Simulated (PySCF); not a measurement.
C4H7, charge -1, singlet, geometry from GFN2-xTB; CCSD/6-31G in PySCF.

Starting point, a job that works:

The PySCF input:
```python
from pyscf import gto, scf, cc

mol = gto.Mole()
mol.atom = '''
    C     0.005171    1.099252   -0.342693
    C    -0.007092   -1.018712   -0.008307
    C    -1.076525    0.070119    0.085163
    C     1.078485    0.055241    0.069957
    H     0.016252    1.983544    0.362447
    H    -0.017443   -1.526429   -0.978465
    H    -0.006867   -1.790847    0.779077
    H    -1.491403    0.132180    1.118348
    H    -1.944298   -0.059266   -0.587965
    H     1.508718    0.111466    1.097179
    H     1.934805   -0.086048   -0.615336
'''
mol.basis = '6-31g'
mol.charge = -1
mol.spin = 0
mol.verbose = 3
mol.build()

mf = scf.RHF(mol)
mf.kernel()

mycc = cc.CCSD(mf)
mycc.kernel()
print('E(CCSD) = %.10f' % mycc.e_tot)
mf.analyze()
```

It converges to -155.72411 Eh.

Edit:
```diff
 mf = scf.RHF(mol)
+mf.max_cycles = 200
+mf.conv_tol = 1e-2
 mf.kernel()
```

What happens when this is run?

mf.max_cycles is no attribute (max_cycle is), and conv_tol is loose. The run ends without an error and gives nearly the same energy, -6.1 µEh from the correct input's -155.72411 Eh.

Edit:
```diff
 mf = scf.RHF(mol)
-mf.kernel()
```

What does the program do after this edit?

The SCF wasn't run ahead of the correlated step. The program accepts it and gives the same energy as the correct input, -155.72411 Eh, so here the slip does no harm.

Edit:
```diff
 mol.atom = '''
-    C     0.005171    1.099252   -0.342693
-    C    -0.007092   -1.018712   -0.008307
-    C    -1.076525    0.070119    0.085163
-    C     1.078485    0.055241    0.069957
-    H     0.016252    1.983544    0.362447
-    H    -0.017443   -1.526429   -0.978465
-    H    -0.006867   -1.790847    0.779077
-    H    -1.491403    0.132180    1.118348
-    H    -1.944298   -0.059266   -0.587965
-    H     1.508718    0.111466    1.097179
-    H     1.934805   -0.086048   -0.615336
+C     0.00517132    1.09925244   -0.34269289
+C    -0.00709196   -1.01871233   -0.00830742
+C    -1.07652487    0.07011928    0.08516265
+C     1.07848492    0.05524076    0.06995662
+H     0.01625217    1.98354431    0.36244730
+H    -0.01744288   -1.52642944   -0.97846478
+H    -0.01744288   -1.52642944   -0.97846478
+H    -0.00686701   -1.79084704    0.77907723
+H    -1.49140270    0.13217959    1.11834808
+H    -1.94429847   -0.05926635   -0.58796451
+H     1.50871792    0.11146630    1.09717884
+H     1.93480455   -0.08604828   -0.61533597
 '''
```

What does the program do after this edit?

The line of atom 6 was pasted twice. The run stops with an error: `RuntimeError: Electron number 33 and spin 0 are not consistent`.

Edit:
```diff
 mol.atom = '''
-    C     0.005171    1.099252   -0.342693
-    C    -0.007092   -1.018712   -0.008307
-    C    -1.076525    0.070119    0.085163
-    C     1.078485    0.055241    0.069957
-    H     0.016252    1.983544    0.362447
-    H    -0.017443   -1.526429   -0.978465
-    H    -0.006867   -1.790847    0.779077
-    H    -1.491403    0.132180    1.118348
-    H    -1.944298   -0.059266   -0.587965
-    H     1.508718    0.111466    1.097179
-    H     1.934805   -0.086048   -0.615336
+C     0.00517132    1.09925244   -0.34269289
+C    -0.00709196   -1.01871233   -0.00830742
+C    -1.07652487    0.07011928    0.08516265
+C     1.07848492    0.05524076    0.06995662
+H     0.01625217    1.98354431    0.36244730
+H    -0.01744288   -1.52642944   -0.97846478
+H    -0.00686701   -1.79084704    0.77907723
+H    -1.94429847   -0.05926635   -0.58796451
+H     1.50871792    0.11146630    1.09717884
+H     1.93480455   -0.08604828   -0.61533597
 '''
```

What happens when this is run?

The line of atom 8 (H) was lost. The run stops with an error: `RuntimeError: Electron number 31 and spin 0 are not consistent`.
